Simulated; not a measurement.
Compare A (`CCC[BH][AlH2]`) with its isomer B (`CC[BH][AlH][CH3]`).

Computed with an electronic-structure code on PBE0-D4/def2-TZVP structures; ΔE is electronic, products minus reactants. CCSD(T)/CBS is the MP2 limit (def2-TZVPP, def2-QZVPP) plus CCSD(T) − MP2 in def2-TZVPP, frozen cores. DFT in def2-TZVPP. B3LYP here is the variant with VWN-RPA as its local correlation; programs differ in this. Each species was taken in one conformer, which may not be the lowest.

Which is lower in electronic energy at CCSD(T)/CBS, and by how much? (An estimate is asked.)

The calculation gave: B, by 33.8 kJ/mol.

Give E(B) − E(A) in kJ/mol with PBE0-D4, HF/def2-TZVPP, MP2/def2-TZVPP, B3LYP, CCSD/def2-TZVPP, r2SCAN-D4, CCSD(T)/def2-TZVPP. (Best estimate.)

Computed: PBE0-D4 -32.1, HF/def2-TZVPP -30.2, MP2/def2-TZVPP -35.1, B3LYP -38.2, CCSD/def2-TZVPP -32.3, r2SCAN-D4 -36.1, CCSD(T)/def2-TZVPP -32.7. None reverses the order clearly.

Largest T1 diagnostic: 0.010.

The D4 term adds +5.2 kJ/mol with B3LYP and +2.7 kJ/mol with PBE0; it sums over pairs of atoms, weighted by their polarisabilities, and B3LYP, whose exchange is more repulsive, gets the larger term.

Wall times of runs on species here (15 atoms): PBE0-D4/def2-TZVPP single point (2 runs), 3.6 to 4.1 s each; CCSD(T)/def2-TZVPP single point (2 runs), 14 to 19 min each. They ran on 4 threads of Arm Neoverse V1 or Arm Neoverse V2. The hosts were shared, so the times are rough. The program was a development build.
